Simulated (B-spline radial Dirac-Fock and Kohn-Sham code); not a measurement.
Z = 114 (flerovium), transition energy 200 keV. The computed values come from an atomic code on a B-spline grid: a Dirac-Hartree-Slater potential of the neutral atom with a Latter tail (no hole, which puts coefficients of high multipoles low close above an edge), finite nucleus with surface currents. The K shell is not open to conversion at this energy. Subshells that would emit electrons below 1 keV are left out.

Q: A pure transition shows α(L) = 1040, L1/L2 = 4.14 and L1/L3 = 0.419. What is its multipolarity?
A. M2
B. E2
C. E4
D. M1
E. M4
F. M3
G. E1
H. E3

A: E. For comparison, α(L), L1/L2, L1/L3 are E1 0.0327, 1.17, 2.64; E2 3.32, 0.142, 0.498; E3 35.6, 0.105, 0.539; E4 242, 0.0894, 0.502; M1 5.13, 4.50, 619; M2 25.8, 5.88, 6.98; M3 157, 4.92, 1.10.
